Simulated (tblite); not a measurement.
All values are computed: GFN2-xTB (tblite) harmonic vibrations without scaling, gas phase. The method is semi-empirical: single wavenumbers can be off by several per cent or more. Modes of hydrogen on silicon can be 10 to 20 % off. One conformer each. Thermal functions are those of the rigid rotor and harmonic oscillator, without mixing of conformers.

**Question.** Order these by their heat capacity Cp at 200 K, highest first (J/(mol K)).
A. `CN[SiH2][C@@H]([SiH3])[SiH2]C`
B. `C=C[C@@H]1C[P@@]1(CO)=N[SiH3]`
C. `[SiH3]N[SiH2]CC1CC1`
D. `C=CCC[C@@H]1OCC(=O)[SiH2]1`
E. `CO[C@@]1(C(=O)Cl)C[C@@]1(C)F`

**Answer.** A (158.8), B (148.7), D (136.3), E (132.6), C (126.3).

```json
{"SMILES": "CN[SiH2][C@@H]([SiH3])[SiH2]C", "atoms": "22", "mass (u)": "149.05", "symmetry number": "1", "modes under 300 cm⁻¹": "11", "ZPE (kJ/mol)": "429.0", "S translation (J/(mol K))": "163.0", "S rotation": "121.0", "S vibration": "129.9", "S": "413.9", "Cp": "158.8"}
{"SMILES": "C=C[C@@H]1C[P@@]1(CO)=N[SiH3]", "atoms": "21", "mass (u)": "161.04", "symmetry number": "1", "modes under 300 cm⁻¹": "10", "ZPE (kJ/mol)": "406.2", "S translation (J/(mol K))": "163.9", "S rotation": "122.2", "S vibration": "126.7", "S": "412.8", "Cp": "148.7"}
{"SMILES": "C=CCC[C@@H]1OCC(=O)[SiH2]1", "atoms": "22", "mass (u)": "156.06", "symmetry number": "1", "modes under 300 cm⁻¹": "8", "ZPE (kJ/mol)": "448.3", "S translation (J/(mol K))": "163.5", "S rotation": "122.1", "S vibration": "98.4", "S": "384.1", "Cp": "136.3"}
{"SMILES": "CO[C@@]1(C(=O)Cl)C[C@@]1(C)F", "atoms": "18", "mass (u)": "166.02", "symmetry number": "1", "modes under 300 cm⁻¹": "8", "ZPE (kJ/mol)": "341.5", "S translation (J/(mol K))": "164.3", "S rotation": "120.7", "S vibration": "87.9", "S": "372.9", "Cp": "132.6"}
{"SMILES": "[SiH3]N[SiH2]CC1CC1", "atoms": "20", "mass (u)": "131.06", "symmetry number": "1", "modes under 300 cm⁻¹": "7", "ZPE (kJ/mol)": "405.5", "S translation (J/(mol K))": "161.4", "S rotation": "118.4", "S vibration": "103.4", "S": "383.2", "Cp": "126.3"}
```

Entropies and Cp are for 200 K and 1 bar.

Cost: 4 of the runs behind this (GFN2-xTB harmonic vibrations; inputs of 18 to 22 atoms) took 0.75 to 1.3 s of wall time each, on one thread of various Arm Neoverse processors. The hosts were shared, so the times are rough.
